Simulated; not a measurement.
Results of a calculation; reference values are marked as such.
Problem. Coulomb parameter of the 5f shell of the nobelium ion No2+ in the model configuration [Rn] 5f12 7p2, as a second difference U = [E(n + 0.5) + E(n - 0.5) - 2 E(n)] / (0.5)^2 with all orbitals relaxed. "Bare": the charge of the atom changes with n. "Screened": the 7p shell takes up the change at fixed total charge, which measures U(5f,5f) + U(7p,7p) - 2 U(5f,7p). Code: a radial shooting solver on a logarithmic mesh with Libxc functionals. Model: scalar-relativistic Kohn-Sham, PBE, spin-unpolarised, spherical densities, finite nucleus; Fermi nuclear charge, rms radius 5.9 fm (estimated from 0.836 A^(1/3) + 0.57 fm). Estimate both.

Solution. U(bare) = 16.068 eV, U(screened by 7p) = 7.128 eV, against the Slater integral F0(5f,5f) = 25.295 eV with frozen orbitals.

Timing: 5 timed runs behind this took 0.23 to 0.24 s of wall time each (median 0.23 s), on one thread (processor not recorded).
